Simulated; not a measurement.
U+, configuration [Rn] 5f4 7s1 (not the ground configuration). All-electron calculation, Dirac Kohn-Sham, PBE, spin-unpolarised, spherical densities, finite nucleus; open shells fill j = l - 1/2 first; Fermi nuclear charge, rms radius 5.8571 fm. Program: a radial shooting solver on a logarithmic mesh with Libxc functionals.

Normalised radial functions P(r) = r R(r) (large component), r in bohr:

```
   r/bohr * 6p1/2 (the largest magnitude, 0.911, reaches the edge; | marks zero)
 0.001949                             |*
 0.002684                             |*
 0.003697                             |*
 0.005091                             | *
 0.006955                             | *
 0.009578                             |  *
  0.01319                             |   *
  0.01816                             |    *
  0.02502                             |    *
  0.03445                             |   *
  0.04706                             |*
  0.06481                          *  |
  0.08925                      *      |
   0.1229                        *    |
   0.1693                             |  *
   0.2312                             |        *
   0.3185                             |    *
   0.4386                    *        |
   0.6039               *             |
   0.8317                             |*
    1.136                             |                    *
    1.565                             |                          *
    2.155                             |                  *
    2.968                             |       *
    4.087                             | *
    5.583                             *
    7.689                             *
    10.59                             *
```

6p1/2: eigenvalue -33.413 eV, 4 radial nodes at r = 0.0524, 0.155, 0.361, 0.821 bohr, <r> = 1.68 bohr, 90 % of the charge inside 2.42 bohr.

Cost: the run behind this needed 0.27 s of wall time on one thread (processor not recorded).
